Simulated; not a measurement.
Results of a calculation; reference values are marked as such.
All-electron atom: Fm8+ in [Rn] 5f6 (the NIST ground configuration).

Level of theory: Dirac Kohn-Sham, PBE, spin-unpolarised, spherical densities, point nucleus; open shells are shared between the two j in proportion to 2j + 1 (a radial shooting solver on a logarithmic mesh with Libxc functionals).

Energy parts (eV):
| part | energy |
|---|---|
| total | -949864.84 |
| kinetic | 1232323.32 |
| electron-nucleus | -2504342.06 |
| Hartree | 337285.36 |
| exchange-correlation | -15131.45 |

Orbitals (lengths in bohr, moments of r in powers of bohr; r(max) is where P^2 peaks):
| orbital | occ. | eigenvalue (eV) | <1/r> | r(max) | small-component weight |
|---|---|---|---|---|---|
| 1s1/2 | 2 | -142701.6 | 145.0 | 0.006885 | 1.56e-01 |
| 2s1/2 | 2 | -27641.90 | 37.36 | 0.04243 | 3.74e-02 |
| 2p1/2 | 2 | -26709.43 | 37.15 | 0.02950 | 3.75e-02 |
| 2p3/2 | 4 | -20853.64 | 25.12 | 0.03955 | 3.05e-02 |
| 3s1/2 | 2 | -7258.751 | 13.41 | 0.1205 | 1.30e-02 |
| 3p1/2 | 2 | -6838.529 | 13.27 | 0.1110 | 1.29e-02 |
| 3p3/2 | 4 | -5459.637 | 10.07 | 0.1307 | 1.08e-02 |
| 3d3/2 | 4 | -4824.121 | 9.976 | 0.09985 | 1.07e-02 |
| 3d5/2 | 6 | -4559.819 | 9.395 | 0.1049 | 1.03e-02 |
| 4s1/2 | 2 | -2035.173 | 5.745 | 0.2672 | 4.87e-03 |
| 4p1/2 | 2 | -1842.033 | 5.620 | 0.2625 | 4.76e-03 |
| 4p3/2 | 4 | -1467.382 | 4.526 | 0.2998 | 3.96e-03 |
| 4d3/2 | 4 | -1169.752 | 4.353 | 0.2864 | 3.74e-03 |
| 4d5/2 | 6 | -1103.370 | 4.149 | 0.2966 | 3.56e-03 |
| 4f5/2 | 6 | -711.4649 | 3.912 | 0.2474 | 3.21e-03 |
| 4f7/2 | 8 | -693.0040 | 3.835 | 0.2518 | 3.14e-03 |
| 5s1/2 | 2 | -570.4172 | 2.615 | 0.5429 | 1.70e-03 |
| 5p1/2 | 2 | -490.7839 | 2.500 | 0.5541 | 1.60e-03 |
| 5p3/2 | 4 | -392.3783 | 2.088 | 0.6270 | 1.31e-03 |
| 5d3/2 | 4 | -276.6589 | 1.883 | 0.6612 | 1.10e-03 |
| 5d5/2 | 6 | -261.7004 | 1.804 | 0.6833 | 1.04e-03 |
| 5f5/2 | 2.57143 | -130.5226 | 1.418 | 0.7800 | 6.76e-04 |
| 5f7/2 | 3.42857 | -127.8306 | 1.390 | 0.7931 | 6.55e-04 |
| 6s1/2 | 2 | -176.9061 | 1.183 | 1.097 | 5.01e-04 |
| 6p1/2 | 2 | -149.7789 | 1.090 | 1.165 | 4.37e-04 |
| 6p3/2 | 4 | -128.0475 | 0.9322 | 1.323 | 3.49e-04 |
| 6d3/2 | 0 | -92.7232 | 0.7777 | 1.539 | 2.54e-04 |
| 6d5/2 | 0 | -89.9580 | 0.7525 | 1.588 | 2.42e-04 |
| 7s1/2 | 0 | -79.9035 | 0.5985 | 2.171 | 1.71e-04 |

The highest occupied level is 5f7/2 at -127.83 eV. Summed over all electrons, <r^2> = 34.35 bohr^2, which gives a Langevin (diamagnetic) susceptibility term of -27.2 x 10^-6 cm^3/mol.

Run time: the calculation behind this took 0.23 s of wall time on one thread (processor not recorded).
